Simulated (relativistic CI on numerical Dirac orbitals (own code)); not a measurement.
## Ds LVII: computed level list

Computed by Dirac-Coulomb-Breit CI, KLI orbitals optimised for each configuration, model QED (radiative potential, 1s self-energy scaled to tabulated hydrogen-like ionisation energies), unscaled Slater integrals (own radial code, finite nucleus).

CI space (outside the closed core [Ar] 3d10 4p6): 4s2 4d10 4f8, 4s2 4d9 4f9, 4s2 4d8 4f10, 4s2 4d10 4f7 5s, 4s2 4d10 4f6 5s2, 4s 4d10 4f9, 4s2 4d10 4f7 6s, 4d10 4f10, 4s2 4d10 4f7 7s, 4s 4d10 4f7 5s2. Levels of other configurations are missing.

The lowest level is 4s2 4d10 4f8 5G_6, with 28 % of that term; Hund's rules for 4s2 4d10 4f8 give 7F with J = 6, of which the calculation keeps J, while another term leads.

| No. | Configuration | Term | J | E (eV) | % | Landé g | Lifetime (s) | jj configuration (%) |
| --- | --- | --- | --- | --- | --- | --- | --- | --- |
| 1 | 4s2 4d10 4f8 | 5G | 6 | 0.0000 | 28 | 1.193 |  | 4f7/2^2 (95) |
| 2 | 4s2 4d10 4f8 | 3F | 4 | 1.8783 | 27 | 1.200 | 2.88e+04 | 4f7/2^2 (96) |
| 3 | 4s2 4d10 4f8 | 3P | 2 | 9.0483 | 24 | 1.234 | 1.32e+01 | 4f7/2^2 (92) |
| 4 | 4s2 4d10 4f8 | 3P | 0 | 19.4616 | 49 |  | 9.00e-01 | 4f7/2^2 (81) |
| 5 | 4s2 4d10 4f8 | 7F | 5 | 30.9314 | 31 | 1.286 | 2.02e-06 | 4f5/2^5 4f7/2^3 (94) |
| 6 | 4s2 4d10 4f8 | 7F | 6 | 31.4111 | 32 | 1.157 | 1.71e-06 | 4f5/2^5 4f7/2^3 (92) |
| 7 | 4s2 4d10 4f8 | 5D | 3 | 33.0890 | 22 | 1.244 | 1.55e-06 | 4f5/2^5 4f7/2^3 (95) |
| 8 | 4s2 4d10 4f8 | 5D | 4 | 35.9340 | 30 | 1.121 | 1.94e-06 | 4f5/2^5 4f7/2^3 (94) |
| 9 | 4s2 4d10 4f8 | 3M | 10 | 36.8464 | 41 | 1.080 |  | 4f5/2^5 4f7/2^3 (98) |
| 10 | 4s2 4d10 4f8 | 5D | 1 | 37.4823 | 38 | 1.221 | 1.76e-06 | 4f5/2^5 4f7/2^3 (92) |
| 11 | 4s2 4d10 4f8 | 3I | 7 | 37.6340 | 29 | 1.103 | 4.61e-06 | 4f5/2^5 4f7/2^3 (99) |
| 12 | 4s2 4d10 4f8 | 3K | 8 | 40.2307 | 36 | 1.090 | 1.01e-02 | 4f5/2^5 4f7/2^3 (97) |
| 13 | 4s2 4d10 4f8 | 3G | 5 | 40.7218 | 24 | 1.103 | 3.88e-06 | 4f5/2^5 4f7/2^3 (97) |
| 14 | 4s2 4d10 4f8 | 3L | 9 | 41.5034 | 33 | 1.090 | 2.62e-03 | 4f5/2^5 4f7/2^3 (98) |
| 15 | 4s2 4d10 4f8 | 3H | 6 | 42.6549 | 32 | 1.069 | 1.23e-04 | 4f5/2^5 4f7/2^3 (97) |
| 16 | 4s2 4d10 4f8 | 3H | 5 | 42.6704 | 26 | 1.112 | 2.53e-06 | 4f5/2^5 4f7/2^3 (98) |
| 17 | 4s2 4d10 4f8 | 3F | 3 | 42.7661 | 21 | 1.015 | 5.01e-06 | 4f5/2^5 4f7/2^3 (96) |
| 18 | 4s2 4d10 4f8 | 3I | 7 | 44.6937 | 31 | 1.071 | 4.00e-05 | 4f5/2^5 4f7/2^3 (98) |
| 19 | 4s2 4d10 4f8 | 3F | 2 | 44.7342 | 38 | 0.853 | 4.71e-06 | 4f5/2^5 4f7/2^3 (93) |
| 20 | 4s2 4d10 4f8 | 3P | 2 | 47.7886 | 28 | 1.431 | 2.05e-05 | 4f5/2^5 4f7/2^3 (90) |
| 21 | 4s2 4d10 4f8 | 5D | 3 | 48.8324 | 25 | 1.293 | 5.17e-06 | 4f5/2^5 4f7/2^3 (95) |
| 22 | 4s2 4d10 4f8 | 3F | 4 | 49.0746 | 22 | 1.109 | 6.23e-05 | 4f5/2^5 4f7/2^3 (92) |
| 23 | 4s2 4d10 4f8 | 3H | 6 | 49.4274 | 27 | 1.112 | 7.13e-05 | 4f5/2^5 4f7/2^3 (94) |
| 24 | 4s2 4d10 4f8 | 3H | 4 | 49.9011 | 25 | 1.023 | 5.28e-05 | 4f5/2^5 4f7/2^3 (93) |
| 25 | 4s2 4d10 4f8 | 3K | 8 | 50.3068 | 35 | 1.080 | 3.82e-04 | 4f5/2^5 4f7/2^3 (95) |
| 26 | 4s2 4d10 4f8 | 3F | 2 | 50.6989 | 30 | 1.067 | 3.38e-06 | 4f5/2^5 4f7/2^3 (90) |
| 27 | 4s2 4d10 4f8 | 3P | 0 | 52.3570 | 46 |  | 3.56e-05 | 4f5/2^5 4f7/2^3 (72) |
| 28 | 4s2 4d10 4f8 | 3H | 5 | 52.9314 | 23 | 1.037 | 4.51e-05 | 4f5/2^5 4f7/2^3 (92) |
| 29 | 4s2 4d10 4f8 | 3D | 1 | 54.7194 | 30 | 0.890 | 3.38e-06 | 4f5/2^5 4f7/2^3 (93) |
| 30 | 4s2 4d10 4f8 | 3I | 7 | 54.9378 | 33 | 1.086 | 7.44e-05 | 4f5/2^5 4f7/2^3 (96) |
| 31 | 4s2 4d10 4f8 | 3F | 3 | 57.5123 | 34 | 1.045 | 8.53e-06 | 4f5/2^5 4f7/2^3 (93) |
| 32 | 4s2 4d10 4f8 | 3D | 1 | 60.1607 | 53 | 0.857 | 5.66e-06 | 4f5/2^5 4f7/2^3 (92) |
| 33 | 4s2 4d10 4f8 | 3I | 6 | 60.5629 | 25 | 1.030 | 5.51e-05 | 4f5/2^5 4f7/2^3 (85) |
| 34 | 4s2 4d10 4f8 | 3G | 4 | 62.3229 | 25 | 1.025 | 8.17e-06 | 4f5/2^5 4f7/2^3 (84) |
| 35 | 4s2 4d10 4f8 | 7F | 4 | 64.8485 | 39 | 1.325 | 9.98e-07 | 4f5/2^4 4f7/2^4 (85) |
| 36 | 4s2 4d10 4f8 | 3F | 2 | 65.1380 | 33 | 1.019 | 1.18e-05 | 4f5/2^5 4f7/2^3 (81) |
| 37 | 4s2 4d10 4f8 | 3G | 4 | 65.6107 | 33 | 1.037 | 1.33e-05 | 4f5/2^5 4f7/2^3 (84) |
| 38 | 4s2 4d10 4f8 | 3G | 3 | 66.6215 | 30 | 0.991 | 4.51e-05 | 4f5/2^5 4f7/2^3 (86) |
| 39 | 4s2 4d10 4f8 | 7F | 6 | 66.8506 | 31 | 1.122 | 8.59e-07 | 4f5/2^4 4f7/2^4 (92) |
| 40 | 4s2 4d10 4f8 | 7F | 2 | 67.1405 | 38 | 1.316 | 8.10e-07 | 4f5/2^4 4f7/2^4 (88) |
| 41 | 4s2 4d10 4f8 | 3H | 5 | 67.6304 | 23 | 1.040 | 1.01e-05 | 4f5/2^5 4f7/2^3 (81) |
| 42 | 4s2 4d10 4f8 | 7F | 5 | 67.8186 | 37 | 1.213 | 1.12e-06 | 4f5/2^4 4f7/2^4 (82) |
| 43 | 4s2 4d10 4f8 | 7F | 0 | 68.9852 | 44 |  | 7.96e-07 | 4f5/2^4 4f7/2^4 (91) |
| 44 | 4s2 4d10 4f8 | 5H | 7 | 70.7612 | 42 | 1.101 | 1.64e-06 | 4f5/2^4 4f7/2^4 (99) |
| 45 | 4s2 4d10 4f8 | 5L | 10 | 71.3162 | 43 | 1.053 | 2.10e-06 | 4f5/2^4 4f7/2^4 (98) |

Energies count from the lowest computed level; lifetimes are radiative, by E1, M1, E2, M2 decay to levels of this space only; some are left blank where a channel outside the calculation adds to the decay or the decay crosses a small, uncertain gap. Filled j subshells are mostly left out of the jj labels.

The mean weight of the leading LS term, summed over parents, in these 45 levels is 32 %, and that of the leading jj configuration (from the same eigenvectors) 92 %, so jj coupling describes them better and the LS labels are nominal.

At this charge energies of transitions that change n are usually good to better than 1 %, and those within a shell (Δn = 0) to a few per cent.

LS names give the leading component of a level, which can be under half, so a name can repeat, a term be missing and a line seem to break the LS rules.

Cost: the calculation behind this needed 23 s of wall time on one thread (processor not recorded).
